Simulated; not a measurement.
Results of a calculation; reference values are marked as such.
Species: Cl4+. Configuration: [Ne] 3s1 3p2 (not the ground configuration).

Code: a radial shooting solver on a logarithmic mesh with Libxc functionals. Model: non-relativistic Kohn-Sham, Wu-Cohen GGA, spin-unpolarised, spherical densities, point nucleus.

Energy parts (Ry):
total: -908.79801
kinetic: 907.90253
electron-nucleus: -2103.09291
Hartree: 338.16240
exchange-correlation: -51.77003

Orbitals (lengths in bohr, moments of r in powers of bohr):
1s: occ. 2; eigenvalue (Ry) -206.2608; <r> 0.09146
2s: occ. 2; eigenvalue (Ry) -23.17040; <r> 0.4452
2p: occ. 6; eigenvalue (Ry) -18.84880; <r> 0.4053
3s: occ. 1; eigenvalue (Ry) -5.43796; <r> 1.353
3p: occ. 2; eigenvalue (Ry) -4.40938; <r> 1.441
3d: occ. 0; eigenvalue (Ry) -2.94012; <r> 1.606
4s: occ. 0; eigenvalue (Ry) -2.15495; <r> 2.979
4p: occ. 0; eigenvalue (Ry) -1.83362; <r> 3.239

The highest occupied level is 3p at -59.993 eV. The electron density at the nucleus is 3214 e/bohr^3. Virial ratio -V/T = 2.00099.

Time and hardware: the run behind this took 0.1 s of wall time on one thread of Arm Neoverse N1. The host was shared with other jobs, which can slow a run.
